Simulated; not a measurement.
The numbers below are computed, except where a source is named.
Species: Ne2+. Configuration: 1s1 2s2 2p4 3s1 (not the ground configuration).

Code: a radial shooting solver on a logarithmic mesh with Libxc functionals. Model: scalar-relativistic Kohn-Sham, PBE, spin-polarised, spherical densities, finite nucleus; open shells are filled with parallel spins first; Fermi nuclear charge, rms radius 3.0055 fm.

Energy parts (eV):
total: -2548.863
kinetic: 2548.421
electron-nucleus: -5944.928
Hartree: 1096.292
exchange-correlation: -248.649

Orbitals (lengths in bohr, moments of r in powers of bohr; <r^-3> diverges for s and p1/2; r(90%) holds 90 % of the orbital's charge):
[
 {"orbital": "1s up", "occ.": "1", "eigenvalue (eV)": "-998.7028", "<r>": "0.1523", "<r^-3>": "-", "r(90%)": "0.272"},
 {"orbital": "2s up", "occ.": "1", "eigenvalue (eV)": "-100.8996", "<r>": "0.7524", "<r^-3>": "-", "r(90%)": "1.18"},
 {"orbital": "2s down", "occ.": "1", "eigenvalue (eV)": "-93.4711", "<r>": "0.7746", "<r^-3>": "-", "r(90%)": "1.22"},
 {"orbital": "2p up", "occ.": "3", "eigenvalue (eV)": "-79.4790", "<r>": "0.6890", "<r^-3>": "21.63", "r(90%)": "1.15"},
 {"orbital": "2p down", "occ.": "1", "eigenvalue (eV)": "-71.3970", "<r>": "0.7232", "<r^-3>": "18.78", "r(90%)": "1.21"},
 {"orbital": "3s up", "occ.": "1", "eigenvalue (eV)": "-22.0503", "<r>": "2.436", "<r^-3>": "-", "r(90%)": "3.59"}
]

The highest occupied level is 3s up at -22.050 eV. Spin moment in Bohr magnetons: 4. The density falls to 0.001 e/bohr^3 at r = 3.57 bohr.

Empty levels of this run are not shown, since the potential may be unsettled where no density lies.

Cost: the calculation behind this took 0.46 s of wall time on one thread (processor not recorded).
